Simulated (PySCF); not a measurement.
PySCF was given this input:
```python
from pyscf import gto, scf, mp

mol = gto.M(
    atom='''
C    -0.01988719   -0.09948217   -1.26656962
Si    0.00791311    0.00755088    0.53010163
H    -0.91126202    0.34846772   -1.73680870
H     0.86775006    0.32705096   -1.76305989
H     0.03655798    1.22911263    1.47473221
H    -1.18943448   -0.69231292    1.11923128
H     1.20492807   -0.72113763    1.08389994
''',
    basis='6-31g*',
    charge=-1,
    verbose=4,
)

mf = scf.RHF(mol)
mf.kernel()

pt = mp.MP2(mf)
pt.kernel()
print('E(MP2) = %.10f' % pt.e_tot)
mf.analyze()
```

### Question
Estimate the SCF-reference HOMO-LUMO gap that MP2/6-31G* (PySCF) returns for this input.

### Answer
11.13 eV

### Question
Estimate the number of basis functions that MP2/6-31G* returns for this input.

### Answer
42

### Question
What MP2 correlation energy does MP2/6-31G* give?

### Answer
-0.2281 Eh

### Question
What SCF-reference HOMO energy does MP2/6-31G* give?

### Answer
-1.29 eV

### Question
Estimate the total energy that MP2/6-31G* returns for this input.

### Answer
-329.8284 Eh

### Question
What nuclear repulsion energy does MP2/6-31G* give?

### Answer
56.3724 Eh
